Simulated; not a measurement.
`B[SiH2]CCl` + H₂S → `S[SiH2]CCl` + BH₃ at 298.15 K and 1 bar (cleavage of the Si–B bond).

Calculated with an electronic-structure code (gas phase, PBE0-D4/def2-TZVP geometries, no zero-point term in ΔE). CCSD(T)/CBS adds triple-zeta CCSD(T) − MP2 to the extrapolated MP2 energy (def2 sets, frozen cores). This one scheme is used for every species. Each species was taken in one conformer, which may not be the lowest. Close contacts that the SMILES don't draw, and that count in the energies: Cl···B 2.22 Å in `B[SiH2]CCl`.

```json
{"species": "`B[SiH2]CCl`", "CCSD(T)/CBS energy (Eh)": "-815.27148", "H − E (kJ/mol)": "192.7", "S (J/(mol·K))": "324.0"}
{"species": "H₂S", "CCSD(T)/CBS energy (Eh)": "-398.97279", "H − E (kJ/mol)": "49.9", "S (J/(mol·K))": "205.7"}
{"species": "`S[SiH2]CCl`", "CCSD(T)/CBS energy (Eh)": "-1187.72196", "H − E (kJ/mol)": "164.6", "S (J/(mol·K))": "343.3"}
{"species": "BH₃", "CCSD(T)/CBS energy (Eh)": "-26.55200", "H − E (kJ/mol)": "78.7", "S (J/(mol·K))": "188.3"}
```

H − E and S are ideal-gas, rigid-rotor, harmonic terms from PBE0-D4/def2-TZVP, for one conformer and one mirror image of each species. 1 Eh = 2625.50 kJ/mol, R = 8.31446 J/(mol·K).

Q: By hand: ΔE, ΔH, ΔS and ΔG.

A: ΔE = (-1187.72196) + (-26.55200) − (-815.27148) − (-398.97279) = -0.02969 Eh = -78.0 kJ/mol. Δ(H − E) = 164.6 + 78.7 − 192.7 − 49.9 = 0.7, so ΔH = -77.3 kJ/mol. ΔS = 343.3 + 188.3 − 324.0 − 205.7 = 1.9 J/(mol·K). ΔG = -77.3 − 298.15 × (1.9)/1000 = -77.9 kJ/mol.

Q: By hand: the equilibrium constant, and the temperature at which ΔG would vanish if ΔH and ΔS stayed fixed.

A: log₁₀ K = −ΔG/(RT ln 10) = 13.6. ΔH and −TΔS have one sign here, so there is no such temperature.

The number of gas molecules stays the same, so ΔS is small and ΔH decides. A doubt of 5 kJ/mol in ΔE shifts log₁₀ K by 0.9 here. Other conformers and mirror images would add mixing entropy, several J/(mol·K) or more a flexible species. Modes under 60 cm⁻¹, often nearly free rotors, make the harmonic entropy too high. These are equilibria of isolated gas molecules and say nothing of rates. Largest T1 diagnostic: 0.011 (customary marks: 0.02 for closed shells, 0.045 for open ones).

ΔS is within the doubt of such terms, so its sign, and with it that verdict, could turn.

Wall-clock times of runs on species here (3 to 10 atoms): PBE0-D4/def2-TZVP relaxation (4 runs), 0.6 to 49 s each; PBE0-D4/def2-TZVP vibrational analysis (4 runs), 2.9 s to 2.9 min each. They ran on 2 threads of Arm Neoverse V2 or Intel Xeon Platinum 8488C (where recorded). Some hosts were shared with other jobs. The program was a development build.
